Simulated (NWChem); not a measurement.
|  | SMILES | formula | geometry optimised at |
|---|---|---|---|
| A | [CH3][CdH] | CH4Cd | PBE0/def2-SVP |
| B | [CH3][Be][F] | CH3BeF | PBE0-D3(BJ)/def2-TZVP |
| C | CB(O)P | CH6BOP | PBE0/def2-SVP |
| D | O=C=[N][AlH][F] | CHAlFNO | PBE-D3(BJ)/def2-SVP |

Problem. Rank by dipole moment, lowest first, as NWChem gives it at B3LYP/def2-SVP; def2 core potentials past Kr. Flexible species stand in one conformer each, which need not be the lowest.

Solution. A (0.59 D), B (1.26 D), D (1.67 D), C (2.52 D)
